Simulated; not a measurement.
The numbers below are computed, except where a source is named.
All-electron atom: Hs I in [Rn] 5f14 6d6 7s2.

Level of theory: scalar-relativistic Kohn-Sham, PBE, spin-polarised, spherical densities, finite nucleus; open shells are filled with parallel spins first (spin-orbit coupling, left out, can overturn this in heavy ions); Fermi nuclear charge, rms radius 5.97 fm (estimated from 0.836 A^(1/3) + 0.57 fm); hard spherical wall at 4 bohr (a radial shooting solver on a logarithmic mesh with Libxc functionals).

Energy parts (eV):
part                       energy
total                 -1157154.91
kinetic                1486239.24
electron-nucleus      -3044222.49
Hartree                 418159.01
exchange-correlation    -17330.67

Orbitals (lengths in bohr, moments of r in powers of bohr):
orbital  occ.  eigenvalue (eV)      <r^2>
1s up       1        -174116.7  0.0001598
1s down     1        -174116.7  0.0001598
2s up       1        -34808.88   0.002334
2s down     1        -34808.78   0.002334
2p up       3        -26819.95   0.002340
2p down     3        -26819.86   0.002340
3s up       1        -9221.755    0.01511
3s down     1        -9221.720    0.01511
3p up       3        -7077.657    0.01764
3p down     3        -7077.621    0.01764
3d up       5        -5671.136    0.01498
3d down     5        -5671.065    0.01498
4s up       1        -2567.443    0.06771
4s down     1        -2567.359    0.06771
4p up       3        -1872.430    0.08396
4p down     3        -1872.356    0.08396
4d up       5        -1336.620    0.09054
4d down     5        -1336.530    0.09054
4f up       7        -823.8963    0.08287
4f down     7        -823.8108    0.08286
5s up       1        -630.0938     0.2657
5s down     1        -629.8850     0.2657
5p up       3        -401.6768     0.3520
5p down     3        -401.4993     0.3521
5d up       5        -210.4944     0.4599
5d down     5        -210.3257     0.4595
5f up       7         -35.4161     0.7662
5f down     7         -34.9935     0.7553
6s up       1         -97.4202      1.183
6s down     1         -96.5268      1.171
6p up       3         -40.8157      1.928
6p down     3         -39.0671      1.900
6d up       5           0.5487      3.915
6d down     1           2.8887      3.942
6f up       0          26.7397      6.588
6f down     0          28.6786      6.684
7s up       1          -0.8258      5.601
7s down     1           1.2848      5.670
7p up       0          13.2396      6.681
7p down     0          14.9145      6.751
7d up       0          34.5547      6.678
7d down     0          36.0332      6.678

The highest occupied level is 6d down at 2.889 eV. The density falls to 0.001 e/bohr^3 at r = 3.68 bohr. The pressure on the wall is 125 GPa. The electron density at the nucleus is 2.821e+07 e/bohr^3 (large components only). Summed over all electrons, <r^2> = 69.53 bohr^2, which gives a Langevin (diamagnetic) susceptibility term of -55.1 x 10^-6 cm^3/mol. Spin moment in Bohr magnetons: 4. The spin density at the nucleus is -63.4 e/bohr^3 (1s -0.4, 2s -7.6, 3s 2.8, 4s 4.7, 5s 0.8, 6s -123.2, 7s 59.5).

The run behind this took 0.43 s (wall time) on one thread (processor not recorded).
